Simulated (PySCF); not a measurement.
# Ionisation of dichlorophenylborane

Parent: dichlorophenylborane, `ClB(Cl)c1ccccc1` (C6H5BCl2). Atom numbers as in the mapped SMILES `[Cl:1][B:2]([Cl:3])[c:4]1[cH:5][cH:6][cH:7][cH:8][cH:9]1`. These are map numbers, not IUPAC locants.

Computed at ωB97X-D3(BJ)/ma-def2-SVP // PBE0-D3(BJ)/def2-SVP with PySCF (density fitting, grid level 2). ωB97X-D3(BJ) is ωB97X-V with D3(BJ) in place of VV10. Thermal corrections: PBE0-D3(BJ)/def2-SVP frequencies, unscaled, ideal gas at 298.15 K and 1 bar, quasi-RRHO entropy.

Frontier levels of the parent: HOMO -10.00 eV, LUMO -0.26 eV.

Oxidation to the radical cation:
| Property | Result |
| --- | --- |
| Vertical ionisation energy (electronic) | 9.71 eV |
| Adiabatic ionisation energy (with zero-point energy) | 9.49 eV |
| Adiabatic, electronic part | 9.57 eV |
| Vertical gap at the product's structure | 9.24 eV |
| Inner reorganisation energy (four-point) | 464 meV |
| Relaxation of product / of parent | 138 / 326 meV |
| ⟨S²⟩ of the product | 0.772 |
| Largest spin populations | C4 0.44, C7 0.44 |
| Largest changes of atomic charge | C4 0.21, C7 0.17, Cl3 0.11, Cl1 0.11 |
| Distances that move most (Å) | B2–Cl3 1.757 → 1.723; C4–C9 1.407 → 1.440; Cl1–B2 1.757 → 1.725; B2–C4 1.547 → 1.578 |

Measured values (NIST Chemistry WebBook, evaluated or the median of agreeing entries): vertical ionisation energy 9.52 eV (computed 9.71, difference 0.19); adiabatic ionisation energy 9.30 eV (computed 9.49, difference 0.19).

Known limits: ma-def2-SVP is a small basis, whose errors can reach tens of kJ/mol; spin-orbit coupling is left out of the energies, which matters for open shells on the heavier atoms.

Hardware: 1 thread of Arm Neoverse V2, shared with other jobs. Command: `OMP_NUM_THREADS=1 python redox_run.py task.json out`. Structures, frequencies and single points: 36 min.
